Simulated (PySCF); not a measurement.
C$_{2}$HF$_{4}$, doublet, geometry from GFN2-xTB; HF/6-31G, C-PCM(chloroform) (PySCF).

Input for PySCF:
```python
from pyscf import gto, scf, solvent

mol = gto.Mole()
mol.atom = '''
    F     1.82382863   -0.89022420   -0.11433946
    C     1.11755755    0.22069307   -0.24650654
    C    -0.34237666    0.17040321    0.01126062
    F    -0.65163776    0.02072628    1.32036711
    F    -0.96044864   -0.83215933   -0.62622722
    F    -0.91346910    1.31463171   -0.38170343
    H     1.66445673    1.13665238   -0.37139760
'''
mol.basis = '6-31g'
mol.spin = 1
mol.verbose = 4
mol.build()

mf = scf.UHF(mol)
mf = mf.PCM()
mf.with_solvent.method = 'C-PCM'
mf.with_solvent.eps = 4.7113
mf.kernel()
mf.analyze()
```

Question: What does PySCF print? Leave out banner, timings and long lists.

Answer: 
```
PySCF version 2.14.0

[INPUT] verbose = 4
[INPUT] num. atoms = 7
[INPUT] num. electrons = 49
[INPUT] charge = 0
[INPUT] spin (= nelec alpha-beta = 2S) = 1
[INPUT] symmetry False subgroup None
[INPUT] Mole.unit = angstrom
[INPUT] Symbol           X                Y                Z      unit          X                Y                Z       unit  Magmom
[...]
nuclear repulsion = 259.390785900688
number of shells = 32
number of NR pGTOs = 136
number of NR cGTOs = 56
basis = 6-31g
ecp = {}

******** <class 'pyscf.solvent._attach_solvent.PCMUHF'> ********
method = PCMUHF
initial guess = minao
damping factor = 0
level_shift factor = 0
DIIS = <class 'pyscf.scf.diis.CDIIS'>
diis_start_cycle = 1
diis_space = 8
diis_damp = 0
SCF conv_tol = 1e-09
SCF conv_tol_grad = None
SCF max_cycles = 50
direct_scf = True
direct_scf_tol = 1e-13
number electrons alpha = 25  beta = 24
******** <class 'pyscf.solvent.pcm.PCM'> (In testing) ********

WARN: PCM is an experimental feature. It is still in testing.
Features and APIs may be changed in the future.

lebedev_order = 29 (302 grids per sphere)
eps = 4.7113
frozen = False
Set gradient conv threshold to 3.16228e-05
PCM E_diel = -0.00053479209997293
Solvent Energy = -0.00053479209997293
init E= -474.885037014304

PCM E_diel = -0.0119365740659626
Solvent Energy = -0.0119365740659626
cycle= 1 E= -473.638395102591  delta_E= 1.25  |g|= 0.661  |ddm|= 1.82
PCM E_diel = -0.00538947377283078
Solvent Energy = -0.00538947377283078
cycle= 2 E= -473.810365066976  delta_E= -0.172  |g|= 0.399  |ddm|= 0.843
PCM E_diel = -0.00740479388214129
Solvent Energy = -0.00740479388214129
cycle= 3 E= -473.86727386632  delta_E= -0.0569  |g|= 0.053  |ddm|= 0.295
PCM E_diel = -0.00731858551233811
Solvent Energy = -0.00731858551233811
cycle= 4 E= -473.869705971204  delta_E= -0.00243  |g|= 0.0195  |ddm|= 0.0774
PCM E_diel = -0.00730484509964958
Solvent Energy = -0.00730484509964958
cycle= 5 E= -473.870240479922  delta_E= -0.000535  |g|= 0.00831  |ddm|= 0.0414
PCM E_diel = -0.00727337792350467
Solvent Energy = -0.00727337792350467
cycle= 6 E= -473.870332568244  delta_E= -9.21e-05  |g|= 0.00443  |ddm|= 0.0155
PCM E_diel = -0.00726605967619796
Solvent Energy = -0.00726605967619796
cycle= 7 E= -473.870360341185  delta_E= -2.78e-05  |g|= 0.00169  |ddm|= 0.00908
PCM E_diel = -0.00726326586965891
Solvent Energy = -0.00726326586965891
cycle= 8 E= -473.870365270744  delta_E= -4.93e-06  |g|= 0.000421  |ddm|= 0.00469
PCM E_diel = -0.00726643279332001
[...]
converged SCF energy = -473.870365578223  <S^2> = 0.76204956  2S+1 = 2.0120135
Total Energy =                        -473.870365578222732
[...]
spin_pop of  1 C 2py       0.04586
spin_pop of  1 C 2pz       0.84397
spin_pop of  1 C 3px      -0.00004
spin_pop of  1 C 3py       0.00012
spin_pop of  1 C 3pz       0.00055
spin_pop of  2 C 1s        0.00000
spin_pop of  2 C 2s       -0.01896
spin_pop of  2 C 3s       -0.00007
spin_pop of  2 C 2px      -0.03085
spin_pop of  2 C 2py      -0.00247
spin_pop of  2 C 2pz       0.00335
spin_pop of  2 C 3px      -0.00082
spin_pop of  2 C 3py      -0.00019
spin_pop of  2 C 3pz       0.00012
spin_pop of  3 F 1s       -0.00000
spin_pop of  3 F 2s        0.00216
spin_pop of  3 F 3s        0.00012
spin_pop of  3 F 2px       0.01070
spin_pop of  3 F 2py       0.00130
spin_pop of  3 F 2pz       0.01700
spin_pop of  3 F 3px      -0.00022
spin_pop of  3 F 3py      -0.00003
spin_pop of  3 F 3pz       0.00012
spin_pop of  4 F 1s       -0.00000
spin_pop of  4 F 2s        0.00101
spin_pop of  4 F 3s        0.00007
spin_pop of  4 F 2px       0.00562
spin_pop of  4 F 2py       0.00787
spin_pop of  4 F 2pz      -0.00012
spin_pop of  4 F 3px      -0.00012
spin_pop of  4 F 3py       0.00006
spin_pop of  4 F 3pz      -0.00005
spin_pop of  5 F 1s       -0.00000
spin_pop of  5 F 2s        0.00000
spin_pop of  5 F 3s       -0.00002
spin_pop of  5 F 2px      -0.00230
spin_pop of  5 F 2py       0.00294
spin_pop of  5 F 2pz       0.00181
spin_pop of  5 F 3px      -0.00003
spin_pop of  5 F 3py       0.00000
spin_pop of  5 F 3pz      -0.00004
spin_pop of  6 H 1s       -0.06063
spin_pop of  6 H 2s        0.00037
 ** Mulliken Spin Density (per atom)  **
spin density of  0 F =      0.04140
spin density of  1 C =      1.02088
spin density of  2 C =     -0.04988
spin density of  3 F =      0.03115
spin density of  4 F =      0.01434
spin density of  5 F =      0.00237
spin density of  6 H =     -0.06026
 ** Mulliken pop alpha/beta on meta-lowdin orthogonal AOs **
 ** Mulliken pop       alpha | beta **
In total            25.00000 | 24.00000
 ** Mulliken atomic charges   ( Nelec_alpha | Nelec_beta ) **
charge of  0F =     -0.26652  (     4.65396      4.61256 )
charge of  1C =      0.16899  (     3.42595      2.40506 )
charge of  2C =      0.79308  (     2.57852      2.62840 )
charge of  3F =     -0.29977  (     4.66546      4.63431 )
charge of  4F =     -0.28722  (     4.65078      4.63644 )
charge of  5F =     -0.28554  (     4.64395      4.64159 )
charge of  6H =      0.17697  (     0.38139      0.44165 )
Dipole moment(X, Y, Z, Debye):  1.96294,  1.91538, -0.64768
```
